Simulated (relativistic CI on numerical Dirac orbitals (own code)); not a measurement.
What each ingredient does to the levels of Md75+

Base calculation: Dirac-Coulomb-Breit CI, separate exchange-only KLI orbitals for each configuration, model QED (radiative potential, 1s self-energy scaled to tabulated hydrogen-like ionisation energies), unscaled Slater integrals.

Configuration list (outside the closed core [Ne]): 3s²3p⁶3d⁸, 3s²3p⁵3d⁹, 3s²3p⁴3d¹⁰, 3s3p⁶3d⁹, 3p⁶3d¹⁰, 3s3p⁵3d¹⁰, 3s²3p⁶3d⁷4s, 3s²3p⁶3d⁷4p, 3s²3p⁴3d⁹4s, 3s²3p⁶3d⁷4d, 3s²3p⁵3d⁸4s, 3s²3p⁶3d⁷4f, 3s²3p⁴3d⁹4p, 3s²3p⁴3d⁹4d, 3s²3p⁶3d⁶4s², 3s²3p⁵3d⁸4p. Levels of other configurations are missing.

The lowest level and the first level of each name with at least 55 % of one term (blank where a level has no safe partner in the second run):

```csv
Level,Base (eV),Shift (eV)
3s²3p⁶3d⁸ ³F4,0.00,0.00
3s²3p⁶3d⁸ ¹S0,46.37,+0.01
3s²3p⁶3d⁸ ³F3,293.69,-0.64
3s²3p⁶3d⁸ ¹G4,314.23,-0.63
3s²3p⁶3d⁸ ³P1,317.47,-0.63
3s²3p⁶3d⁸ ³F2,598.09,-1.27
3s²3p⁶3d⁸ ³P0,635.49,-1.26
3s²3p⁵3d⁹ ³F°4,849.05,+2.88
3s²3p⁵3d⁹ ³D°3,888.45,+2.88
3s²3p⁵3d⁹ ¹P°1,905.46,+2.89
3s²3p⁵3d⁹ ³P°0,1177.92,+2.25
3s²3p⁴3d¹⁰ ³P2,1747.84,+5.72
3s²3p⁴3d¹⁰ ¹S0,1779.75,+5.71
3s²3p⁵3d⁹ ³F°2,2686.83,+2.33
```

At this charge energies of transitions that change n are usually good to better than 1 %, and those within a shell (Δn = 0) to a few per cent.

(1) One thing was changed in a second run, which moved the levels as shown. Which?
A. configuration mixing switched off
B. QED terms removed
C. Breit term removed

Results:

(1) B. QED terms removed. QED shifts follow the density of s (and p1/2) electrons at the nucleus, so configurations move by their count of such electrons; where none moves, the smaller shifts of p3/2 electrons and of j = l + 1/2 against j = l − 1/2 set the pattern.

LS names give the leading component of a level, which can be under half, so a name can repeat, a term be missing and a line seem to break the LS rules.

Run times: of two timed runs behind this, the shorter took 0.5 s of wall time and the longer 0.73 s, on one thread (processor not recorded).
